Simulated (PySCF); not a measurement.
Compound: C3H5F3O.
Structure used (PBE0-D3(BJ)/def2-SVP), in Å, numbered top down from 1:
```
atom  x, y, z in Å
C1     1.759   -0.581    0.347
O2     0.741    0.334    0.022
C3    -0.487   -0.214   -0.131
F4    -0.562   -0.971   -1.277
C5    -1.523    0.894   -0.243
F6    -1.645    1.504    0.952
F7    -1.145    1.801   -1.154
H8     1.903   -1.323   -0.455
H9     1.533   -1.111    1.290
H10    2.684   -0.006    0.474
H11   -0.758   -0.884    0.712
H12   -2.502    0.475   -0.538
```

Jobs on this species (12 atoms, 58 electrons) with PySCF (density fitting). Hardware of each: one thread, Arm Neoverse V2 (aarch64), no GPU, on a shared host. Other jobs ran on the host; a repeat could differ by tens of per cent or more. Peak memory is the resident size of the whole Python process, interpreter and libraries included.

```tsv
level and settings	work	basis functions	SCF cycles	wall time	peak memory
PBE0/6-31G*	shieldings, charges and field gradients	108	?	?	?
PBE0/pcSseg-1	shieldings	144	?	?	?
B3LYP/cc-pVTZ	spin–spin couplings from 11 perturbed nuclei, spin–dipole term for 3 of them	280	14	46 s	1.1 GiB
mPW1PW91/pcSseg-1	shieldings	144	13	12 s	0.77 GiB
PBE0/aug-cc-pVDZ	shieldings, charges and field gradients	206	14	22 s	1.0 GiB
BLYP/pcSseg-1	shieldings	144	15	16 s	0.77 GiB
PBE0/cc-pVTZ	shieldings, charges and field gradients	280	14	34 s	1.1 GiB
PBE0/def2-TZVP	shieldings, charges and field gradients	247	14	30 s	1.1 GiB
B3LYP/6-31G*	spin–spin couplings from 11 perturbed nuclei, spin–dipole term for 3 of them	108	13	11 s	0.62 GiB
```

Fill in the missing figures.

- PBE0/6-31G*; shieldings, charges and field gradients: 8.2 s, 0.64 GiB, 12 SCF cycles
- PBE0/pcSseg-1; shieldings: 12 s, 0.77 GiB, 14 SCF cycles

What do all jobs in the table cost together?

About 3.2 min; the longest takes about 24 % of that, and about 5.6 times as long as the shortest.
